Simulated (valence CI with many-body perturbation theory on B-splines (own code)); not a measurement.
**Level structure of Ac³⁹⁺**

Calculated by configuration interaction combined with many-body perturbation theory (CI+MBPT): four valence electrons over a frozen Dirac-Fock core [Kr] 4d10, a basis of 7 s, 7 p, 7 d, 7 f, 4 g, 2 h functions for each j, with the one-electron correlation potential Σ1, the two-electron term Σ2, the three-electron term Σ3, Breit, model QED; selected CI, second order for the rest, scaled by the run's own slope (own B-spline code, finite nucleus).

No measured spectrum was set against this ion. As an estimate, large intervals hold to a few tenths of a per cent, small ones and those within an open d or f shell to about a per cent. Excitations out of the core, of the other parity, are not computed and may begin above about 231 eV (a cautious bound); beyond it only levels of the ground parity were kept, without lifetimes.

Levels 1 to 45 of 122, with energies above the lowest level, (4f5/2^4) J=4. "Leading %" is the weight of the configuration and term that name the level; weights of strongly mixed levels are sums over their largest components and can fall short. In the jj column 3d3/2^4 stands for four electrons in 3d with j = 3/2. Lifetimes count E1, E2, E3, M1 and M2 decay at the calculated energies, and are blank where another channel may lead or the interval is too uncertain; long ones can be off by a factor of two.

| No. | Configuration | Term | J | E (cm⁻¹) | Leading % | Lifetime | Leading jj |
| --- | --- | --- | --- | --- | --- | --- | --- |
| 1 | 4f4 | 5I | 4 | 0.0 | 52 |  | 4f5/2^4 (87 %) |
| 2 | 4f4 | 3F | 2 | 44063 | 34 | 29.3 s | 4f5/2^4 (96 %) |
| 3 | 4f4 | 5I | 5 | 67356 | 77 | 77.0 μs | 4f5/2^3 4f7/2 (92 %) |
| 4 | 4f4 | 5I | 4 | 96463 | 28 | 77.2 μs | 4f5/2^3 4f7/2 (84 %) |
| 5 | 4f4 | 5I | 6 | 99410 | 49 | 855 μs | 4f5/2^3 4f7/2 (78 %) |
| 6 | 4f4 | 5F | 1 | 102540 | 65 | 205 μs | 4f5/2^3 4f7/2 (97 %) |
| 7 | 4f4 | 3K | 7 | 110720 | 37 | 30.7 ms | 4f5/2^3 4f7/2 (87 %) |
| 8 | 4f4 | 3G | 3 | 114320 | 39 | 195 μs | 4f5/2^3 4f7/2 (96 %) |
| 9 | 4f4 | 5G | 2 | 117150 | 44 | 183 μs | 4f5/2^3 4f7/2 (96 %) |
| 10 | 4f4 | 3M | 8 | 117860 | 26 | 237 ms | 4f5/2^3 4f7/2 (92 %) |
| 11 | 4f4 | 5G | 3 | 121880 | 45 | 71.7 μs | 4f5/2^3 4f7/2 (97 %) |
| 12 | 4f4 | 3P | 0 | 127100 | 53 | 220 ms | 4f5/2^4 (92 %) |
| 13 | 4f4 | 3P | 2 | 128090 | 30 | 393 μs | 4f5/2^3 4f7/2 (88 %) |
| 14 | 4f4 | 3G | 5 | 143950 | 28 | 283 μs | 4f5/2^3 4f7/2 (85 %) |
| 15 | 4f4 | 3K | 6 | 163110 | 45 | 35.9 μs | 4f5/2^2 4f7/2^2 (84 %) |
| 16 | 4f4 | 5F | 4 | 164350 | 36 | 229 μs | 4f5/2^3 4f7/2 (66 %) |
| 17 | 4f4 | 5I | 7 | 177690 | 53 | 65.6 μs | 4f5/2^2 4f7/2^2 (79 %) |
| 18 | 4f4 | 5D | 1 | 186380 | 70 | 130 μs | 4f5/2^3 4f7/2 (94 %) |
| 19 | 4f4 | 3M | 8 | 187930 | 40 | 83.2 μs | 4f5/2^2 4f7/2^2 (83 %) |
| 20 | 4f4 | 5G | 4 | 190880 | 31 | 144 μs | 4f5/2^3 4f7/2 (66 %) |
| 21 | 4f4 | 3H | 4 | 195770 | 32 | 31.5 μs | 4f5/2^2 4f7/2^2 (87 %) |
| 22 | 4f4 | 5F | 2 | 199300 | 39 | 48.8 μs | 4f5/2^2 4f7/2^2 (85 %) |
| 23 | 4f4 | 5G | 5 | 200510 | 35 | 73.4 μs | 4f5/2^2 4f7/2^2 (62 %) |
| 24 | 4f4 | 3G | 3 | 202230 | 43 | 45.1 μs | 4f5/2^2 4f7/2^2 (94 %) |
| 25 | 4f4 | 3H | 6 | 203520 | 35 | 478 μs | 4f5/2^3 4f7/2 (74 %) |
| 26 | 4f4 | 5F | 5 | 204570 | 34 | 78.8 μs | 4f5/2^2 4f7/2^2 (67 %) |
| 27 | 4f4 | 3F | 2 | 205090 | 28 | 58.0 μs | 4f5/2^2 4f7/2^2 (80 %) |
| 28 | 4f4 | 5D | 3 | 210280 | 32 | 187 μs | 4f5/2^2 4f7/2^2 (57 %) |
| 29 | 4f4 | 3P | 1 | 210710 | 63 | 58.5 μs | 4f5/2^2 4f7/2^2 (95 %) |
| 30 | 4f4 | 3M | 9 | 217910 | 70 | 91.6 μs | 4f5/2^2 4f7/2^2 (99 %) |
| 31 | 4f4 | 3L | 8 | 219120 | 64 | 162 μs | 4f5/2^2 4f7/2^2 (96 %) |
| 32 | 4f4 | 3F | 4 | 223290 | 48 | 71.6 μs | 4f5/2^2 4f7/2^2 (89 %) |
| 33 | 4f4 | 5D | 2 | 223890 | 37 | 61.5 μs | 4f5/2^2 4f7/2^2 (64 %) |
| 34 | 4f4 | 3P | 0 | 224850 | 92 | 180 μs | 4f5/2^2 4f7/2^2 (97 %) |
| 35 | 4f4 | 3H | 5 | 225480 | 48 | 84.8 μs | 4f5/2^2 4f7/2^2 (80 %) |
| 36 | 4f4 | 3F | 2 | 230310 | 38 | 43.7 μs | 4f5/2^2 4f7/2^2 (86 %) |
| 37 | 4f4 | 3I | 6 | 230430 | 58 | 114 μs | 4f5/2^2 4f7/2^2 (93 %) |
| 38 | 4f4 | 3I | 7 | 239800 | 48 | 112 μs | 4f5/2^2 4f7/2^2 (91 %) |
| 39 | 4f4 | 3F | 3 | 245400 | 37 | 131 μs | 4f5/2^2 4f7/2^2 (68 %) |
| 40 | 4f4 | 3H | 6 | 246950 | 43 | 95.8 μs | 4f5/2^2 4f7/2^2 (70 %) |
| 41 | 4f4 | 3M | 10 | 252390 | 60 | 2.41 ms | 4f5/2^2 4f7/2^2 (90 %) |
| 42 | 4f4 | 3H | 4 | 254440 | 32 | 50.3 μs | 4f5/2^2 4f7/2^2 (59 %) |
| 43 | 4f4 | 3H | 4 | 260150 | 41 | 75.2 μs | 4f5/2^2 4f7/2^2 (88 %) |
| 44 | 4f4 | 3K | 6 | 261690 | 40 | 97.7 μs | 4f5/2^2 4f7/2^2 (78 %) |
| 45 | 4f4 | 3K | 7 | 264110 | 58 | 25.6 μs | 4f5/2 4f7/2^3 (88 %) |

Where two levels of one J and parity lie close, their mixing, g and order are uncertain.

The ionisation energy to 4f3 4I°_9/2 of the next ion comes out as 1740.8 eV (NIST: 1750 ± 90 eV (theoretical)). All 122 levels together are meant to be complete up to 1866500 cm⁻¹.

Cost: the calculation behind this took 2.8 min of wall time on one thread of Intel Xeon at 2.3 GHz. The host was shared with other jobs.
